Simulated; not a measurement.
Ionisation ladder of astatine, from At LXVII to At LXXXV. Each ion is in the ground configuration listed by NIST, and IE = E(next ion) - E(this ion), with E = 0 for the bare nucleus. Method: Dirac Kohn-Sham, BLYP, spin-unpolarised, spherical densities, finite nucleus; open shells fill j = l - 1/2 first; Fermi nuclear charge, rms radius 5.5391 fm; computed with a radial shooting solver on a logarithmic mesh with Libxc functionals.

species     configuration  E (hartree)  IE, Delta-SCF (eV)  <r> HOMO (bohr)  IE, NIST (eV)    kind  error (eV)
At LXVII         [Ar] 3d1  -18050.8246              7581.1            0.137           7570  theory       +11.1
At LXVIII            [Ar]  -17772.2241              8047.0            0.159           8030  theory       +17.0
At LXIX      [Ne] 3s2 3p5  -17476.5026              8193.4            0.159           8180  theory       +13.4
At LXX       [Ne] 3s2 3p4  -17175.4019              8340.1            0.158           8330  theory       +10.1
At LXXI      [Ne] 3s2 3p3  -16868.9078              8487.1            0.157           8480  theory        +7.1
At LXXII     [Ne] 3s2 3p2  -16557.0125              9361.8            0.143           9330  theory       +31.8
At LXXIII    [Ne] 3s2 3p1  -16212.9737              9523.1            0.143           9500  theory       +23.1
At LXXIV         [Ne] 3s2  -15863.0059              9873.0            0.152           9830  theory       +43.0
At LXXV          [Ne] 3s1  -15500.1804             10017.5            0.152           9990  theory       +27.5
At LXXVI             [Ne]  -15132.0449               21264           0.0600          21210  theory       +53.7
At LXXVII    [He] 2s2 2p5  -14350.6200               21656           0.0597          21600  theory       +56.4
At LXXVIII   [He] 2s2 2p4  -13554.7623               22051           0.0594          22030  theory       +20.6
At LXXIX     [He] 2s2 2p3  -12744.4174               22446           0.0591          22420  theory       +25.8
At LXXX      [He] 2s2 2p2  -11919.5501               25690           0.0501          25580  theory      +109.8
At LXXXI     [He] 2s2 2p1  -10975.4682               26156           0.0498          26090  theory       +65.7
At LXXXII        [He] 2s2  -10014.2639               26834           0.0611          26730  theory      +104.1
At LXXXIII       [He] 2s1   -9028.1288               27186           0.0609        27139.0  theory       +46.7
At LXXXIV            [He]   -8029.0721              108525           0.0152       107930.0  theory      +595.0
At LXXXV              1s1   -4040.8535              109957           0.0151         109887  theory       +70.0

Reference values: NIST Atomic Spectra Database (exp. = measured, semi-emp. = semi-empirical, theory = theoretical value adopted there). Errors are taken from the NIST values before rounding. The ionisation energy per charge of the ion left behind rises most, in proportion, at At LXXXIV ([He]), from 327.54 to 1292.0 eV. Spin polarisation and multiplet splitting are left out, so open shells lie too high by an amount that depends on their filling.

Beside tabulated values, note that spin-unpolarised runs miss the spin-polarisation part of the exchange energy of open shells.

Run times: 19 timed runs behind this needed 0.02 to 0.07 s of wall time each (median 0.04 s), on one thread (processor not recorded).
